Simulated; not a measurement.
Reactions of `O[SiH](Cl)[SiH](O)Cl`.

Isolated molecules relaxed with PBE0-D4/def2-TZVP; ΔE leaves out vibrations. CCSD(T)/CBS adds triple-zeta CCSD(T) − MP2 to the extrapolated MP2 energy (def2 sets, frozen cores). This one scheme is used for every species. Functionals use def2-TZVPP. Elements past krypton have def2 core potentials. For Ge, W outer-core shells are correlated without core-valence functions, which leaves a few kJ/mol of doubt a bond. Scalar relativity is left out up to krypton. Each species was taken in one conformer, which may not be the lowest.

```csv
reaction,ωB97M-V (kJ/mol)
`O[Si@@H](Cl)[Si@@H](O)Cl` + `[CH3][W](=[O])([F])=[S]` → `O[Si@H](Cl)[Si@@H](O)F` + `[CH3][W](=[O])(=[S])[Cl]`,-36
`O[Si@@H](Cl)[Si@@H](O)Cl` + `C=C` → `C=C[Si@H](O)[Si@@H](O)Cl` + HCl,106
`O[Si@@H](Cl)[Si@@H](O)Cl` + `C[O][GeH2][OH]` → `[OH][GeH2][SiH](O)Cl` + `CO[SiH](O)Cl`,-107
`O[Si@@H](Cl)[Si@@H](O)Cl` + HCl → `O[SiH](Cl)[SiH](Cl)Cl` + H₂O,2
`O[Si@@H](Cl)[Si@@H](O)Cl` + CH₃OH → `CO[Si@H](Cl)[Si@H](O)Cl` + H₂O,-5
```

Question: Give the CCSD(T)/CBS values in the same order. (An estimate is asked.)

Answer: The calculation gave: -48, 104, -103, -1, -9 kJ/mol.

Largest T1 diagnostic: 0.023, for `[CH3][W](=[O])([F])=[S]`.

Wall-clock times of runs on species here: PBE0-D4/def2-TZVP vibrational analysis (8 runs), 0.8 s to 3.6 min each. They ran on 2 to 4 threads of various AMD EPYC and Arm Neoverse processors (where recorded). Some shared hosts; development build.
